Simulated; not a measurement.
Isolated molecules relaxed with PBE0-D4/def2-TZVP; ΔE leaves out vibrations. CBS: MP2 limit from def2 TZ/QZ plus the TZ coupled-cluster correction, frozen cores. This one scheme is used for every species. DFT in def2-TZVPP. B3LYP here is the variant with VWN-RPA as its local correlation; programs differ in this. For Se outer-core shells are correlated without core-valence functions, which leaves a few kJ/mol of doubt a bond. Scalar relativity is left out up to krypton. One conformer a species, not always the lowest.

`B/C=C/[Se][SiH3]` + CH₄ → `C[Se][SiH3]` + `BC=C`  (formal exchange of groups at the Se–C bond)

```
             level  ΔE (kJ/mol)
            PBE-D4         42.9
          B3LYP-D4         35.0
           ωB97X-V         25.8
            r2SCAN         40.2
              PBE0         32.7
             B3LYP         30.7
CCSD(T)/def2-TZVPP         29.0
     HF/def2-QZVPP         11.5
```

(1) What does CCSD(T)/CBS give? (Best estimate.)

Largest T1 diagnostic among the species: 0.012.

Answers

(1) Computed: +28.3 kJ/mol. The listed levels differ from it by 14.6, 6.7, -2.5, 11.9, 4.4, 2.4, 0.7, -16.8 kJ/mol.

The D4 term adds +4.3 kJ/mol with B3LYP and +2.6 kJ/mol with PBE0; it sums over pairs of atoms, weighted by their polarisabilities, and B3LYP, whose exchange is more repulsive, gets the larger term. From PBE to PBE0 (25 % exact exchange), in def2-TZVPP and without D4, ΔE moves by −7.5 kJ/mol.

CCSD(T)/CBS has its own doubt, a few kJ/mol and more with outer-core shells, so smaller differences from it don't rank the levels.

Wall times of runs on species here (5 to 12 atoms): PBE-D4/def2-TZVPP single point (4 runs), 0.3 to 5.5 s each; B3LYP-D4/def2-TZVPP single point (4 runs), 0.4 to 10 s each; PBE0-D4/def2-TZVP relaxation (4 runs), 0.85 to 97 s each; CCSD(T)/def2-TZVPP single point (4 runs), 0.55 s to 6.4 min each. They ran on 2 to 4 threads of Arm Neoverse V2 (where recorded). Some hosts were shared, and the program was a development build.
